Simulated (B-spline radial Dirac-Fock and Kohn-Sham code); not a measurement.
These are calculated numbers from a radial B-spline solver; the model is Dirac-Fock energy differences between relaxed states, corrected for Breit and QED terms. Correlation energy is missing from these numbers.

**Question.** Identify the element and charge state from the binding energies below (tabulated ground configuration; the least bound level is included).

```
level  binding energy (eV)
   1s             150256.8
   2s              30287.7
2p3/2              22906.9
   4s               3108.2
5p1/2               1316.2
5p3/2               1181.1
   5d               1031.7
```

**Answer.** No³³⁺: Z = 102 with 69 electrons, [Xe] 4f14 5d1. The hydrogen-like estimate √(E/Ry) = 105.1 for the K level lies 3.1 above Z (screening lowers it, relativity raises it); the outermost level, at 1031.7 eV, fixes the charge.

**Question.** An atom or ion in its tabulated ground configuration has these computed binding energies (the last is its least bound level). Which is it?

```
level  binding energy (eV)
   1s              59631.7
   2s              13200.8
2p1/2              12761.9
2p3/2              11889.5
   3s               5282.9
   3p               4991.1
```

**Answer.** Ho⁵³⁺: Z = 67 with 14 electrons, [Ne] 3s2 3p2. The hydrogen-like estimate √(E/Ry) = 66.2 for the K level lies 0.8 below Z (screening lowers it, relativity raises it); the outermost level, at 4991.1 eV, fixes the charge.
